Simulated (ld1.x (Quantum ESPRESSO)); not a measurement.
**Scattering properties, TM potential for Ni**

Ni (Z = 28), norm-conserving Troullier–Martins (Kleinman–Bylander form), made with ld1.x (Quantum ESPRESSO) 7.5 (PBE, fully relativistic). Core [Ne], reference 3s2 3p6 3d8.5 4s1.5 4p0. Waves: 3s (bound): rc 0.85 bohr; 3d (bound): rc 0.85 bohr; 3p (bound): rc 1.25 bohr. Local part: the p channel. Core correction: none.

Open shells are filled in proportion to 2j + 1 (rel_dist='average').

Occupied shells without a wave of their own: 4s. They enter only through the test configuration that unscreens the potential.

The phase is arctan(r·u′/u) with u = r·R(r), unwrapped; energies in Ry, scanned from -10 to 5 Ry. A pole is an energy at which the radial function vanishes at the test radius. The pseudo phase is shifted by a multiple of π to meet the all-electron one at the reference energy, and phase errors are pseudo minus all-electron; the curves can meet again beyond the range given. Levels narrower than the energy grid can be missing from the lists of poles.

```tsv
channel	radius (bohr)	reference energy (Ry)	poles, all-electron	poles, pseudo	unbroken range about the reference energy with phases within 0.05 rad	phase error 1 Ry above the reference energy (rad)
s	1.35	-7.96	-7.07	-7.08	below 2.1	-0.000
p1/2	1.35	-5.16	-4.05	-3.91	not even at the reference energy	+0.025
p3/2	1.35	-5.00	-3.84	-3.91	-5.1 to 4.3	-0.012
d3/2	1.35	-0.49	1.14	1.14	the whole range	+0.000
d5/2	1.35	-0.48	1.17	1.18	the whole range	+0.000
```

A Bessel basis up to 400 Ry misses an occupied level by 4.19 Ry, so cutoffs and ghosts were not judged. The potential misses its own reference levels by up to 1.5 eV, so it is not fit for use.

Phases in the d5/2 channel:

```csv
E (Ry),all-electron,pseudo
-10.00,1.336,1.336
-9.52,1.330,1.330
-9.04,1.323,1.323
-8.56,1.316,1.316
-8.08,1.308,1.308
-7.60,1.299,1.299
-7.12,1.289,1.289
-6.64,1.278,1.278
-6.16,1.265,1.265
-5.68,1.250,1.250
-5.20,1.232,1.232
-4.72,1.211,1.211
-4.24,1.184,1.185
-3.76,1.151,1.151
-3.28,1.106,1.106
-2.80,1.042,1.042
-2.32,0.944,0.944
-1.84,0.774,0.774
-1.36,0.433,0.433
-0.88,-0.237,-0.238
-0.40,-0.918,-0.918
0.08,-1.268,-1.268
0.56,-1.444,-1.444
1.04,-1.549,-1.548
1.52,-1.620,-1.619
2.00,-1.673,-1.673
2.48,-1.718,-1.717
2.96,-1.758,-1.756
3.44,-1.795,-1.793
3.92,-1.832,-1.830
4.40,-1.871,-1.869
4.88,-1.914,-1.911
```

Time and hardware: the run behind this took 2.3 s on one thread (processor not recorded).
